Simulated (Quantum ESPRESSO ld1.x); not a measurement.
Input (ld1.x (Quantum ESPRESSO 7.5)):

```
 &input
    zed=92.0,
    iswitch=1,
    rel=1,
    dft='PW91',
    config='[Rn] 5f2 7s1',
    prefix='ld1',
    max_out_wfc=37,
    file_charge='ld1.rho',
 /
```

Output:

```
     Program LD1 v.7.5 starts

     --------------------------- All-electron run ----------------------------

     scalar relativistic calculation

     atomic number is 92.00
     dft =PW91   lsd =0 sic =0 latt =0  beta=0.20 tr2=1.0E-14
     Exchange-correlation= PW91
                           (   1   4   2   2   0   0   0)
     mesh =2141 r(mesh) =  99.30654 a.u. xmin = -8.00 dx = 0.00800
     1 Ry =  13.60569312 eV, c = 137.03599908

     n l     nl                  e(Ry)          e(Ha)          e(eV)
     1 0     1S 1( 2.00)     -8536.7757     -4268.3879   -116148.7510
     2 0     2S 1( 2.00)     -1597.9479      -798.9740    -21741.1890
     2 1     2P 1( 6.00)     -1326.9838      -663.4919    -18054.5347
     3 0     3S 1( 2.00)      -405.1104      -202.5552     -5511.8080
     3 1     3P 1( 6.00)      -329.9371      -164.9686     -4489.0231
     4 0     4S 1( 2.00)      -104.8775       -52.4388     -1426.9314
     4 1     4P 1( 6.00)       -80.3351       -40.1676     -1093.0148
     3 2     3D 1(10.00)      -264.9566      -132.4783     -3604.9180
     5 0     5S 1( 2.00)       -25.0058       -12.5029      -340.2209
     5 1     5P 1( 6.00)       -17.4170        -8.7085      -236.9698
     4 2     4D 1(10.00)       -55.7119       -27.8559      -757.9986
     6 0     6S 1( 2.00)        -5.5562        -2.7781       -75.5953
     5 2     5D 1(10.00)        -9.4398        -4.7199      -128.4351
     4 3     4F 1(14.00)       -29.6143       -14.8072      -402.9237
     6 1     6P 1( 6.00)        -3.6530        -1.8265       -49.7017
     5 3     5F 1( 2.00)        -2.2890        -1.1445       -31.1429
     7 0     7S 1( 1.00)        -1.7430        -0.8715       -23.7144

     final scf error:  3.9E-16 reached in  34 iterations

     Etot =  -55959.513848 Ry,  -27979.756924 Ha, -761367.972733 eV

     Ekin =   65905.490381 Ry,   32952.745191 Ha,  896689.877247 eV
     Encl = -141547.315233 Ry,  -70773.657616 Ha,-1925849.333441 eV
     Eh   =   20628.486024 Ry,   10314.243012 Ha,  280664.850433 eV
     Exc  =    -946.175021 Ry,    -473.087510 Ha,  -12873.366972 eV

     normalization and overlap integrals

     s(1S/1S) =  1.000000  <r> =   0.0136  <r2> =    0.0003  r(max) =   0.0081
     s(1S/2S) = -0.054248
     s(1S/3S) = -0.023709
     s(1S/4S) = -0.012037
     s(1S/5S) = -0.006038
     s(1S/6S) = -0.002761
     s(1S/7S) = -0.001233
     s(2S/2S) =  1.000000  <r> =   0.0573  <r2> =    0.0039  r(max) =   0.0481
     s(2S/3S) = -0.015621
     s(2S/4S) = -0.007539
     s(2S/5S) = -0.003737
     s(2S/6S) = -0.001704
     s(2S/7S) = -0.000760
     s(2P/2P) =  1.000000  <r> =   0.0534  <r2> =    0.0035  r(max) =   0.0413
     s(2P/3P) = -0.011757
     s(2P/4P) = -0.005412
     s(2P/5P) = -0.002567
     s(2P/6P) = -0.001074
     s(3S/3S) =  1.000000  <r> =   0.1478  <r2> =    0.0250  r(max) =   0.1362
     s(3S/4S) = -0.005603
     s(3S/5S) = -0.002667
     s(3S/6S) = -0.001206
     s(3S/7S) = -0.000537
     s(3P/3P) =  1.000000  <r> =   0.1521  <r2> =    0.0269  r(max) =   0.1395
     s(3P/4P) = -0.004596
     s(3P/5P) = -0.002094
     s(3P/6P) = -0.000869
     s(4S/4S) =  1.000000  <r> =   0.3201  <r2> =    0.1155  r(max) =   0.3031
     s(4S/5S) = -0.001951
     s(4S/6S) = -0.000859
     s(4S/7S) = -0.000381
     s(4P/4P) =  1.000000  <r> =   0.3449  <r2> =    0.1350  r(max) =   0.3257
     s(4P/5P) = -0.001567
     s(4P/6P) = -0.000635
     s(3D/3D) =  1.000000  <r> =   0.1383  <r2> =    0.0224  r(max) =   0.1142
     s(3D/4D) = -0.003379
     s(3D/5D) = -0.001364
     s(5S/5S) =  1.000000  <r> =   0.6664  <r2> =    0.4961  r(max) =   0.6327
     s(5S/6S) = -0.000567
     s(5S/7S) = -0.000248
     s(5P/5P) =  1.000000  <r> =   0.7503  <r2> =    0.6314  r(max) =   0.7020
     s(5P/6P) = -0.000411
     s(4D/4D) =  1.000000  <r> =   0.3580  <r2> =    0.1474  r(max) =   0.3283
     s(4D/5D) = -0.001140
     s(6S/6S) =  1.000000  <r> =   1.4451  <r2> =    2.3264  r(max) =   1.3421
     s(6S/7S) = -0.000140
     s(5D/5D) =  1.000000  <r> =   0.8798  <r2> =    0.8782  r(max) =   0.7979
     s(4F/4F) =  1.000000  <r> =   0.3545  <r2> =    0.1472  r(max) =   0.2866
     s(4F/5F) = -0.000570
     s(6P/6P) =  1.000000  <r> =   1.7425  <r2> =    3.3935  r(max) =   1.5876
     s(5F/5F) =  1.000000  <r> =   1.3407  <r2> =    2.1494  r(max) =   1.0390
     s(7S/7S) =  1.000000  <r> =   3.1860  <r2> =   11.2596  r(max) =   2.9630

     ------------------------ End of All-electron run ------------------------
```

Run on one thread of a shared host, so times are rough (Intel(R) Xeon(R) Processor @ 2.60GHz): 0.85 s of CPU time, 1.6 s wall, 34 iterations on 2141 mesh points.
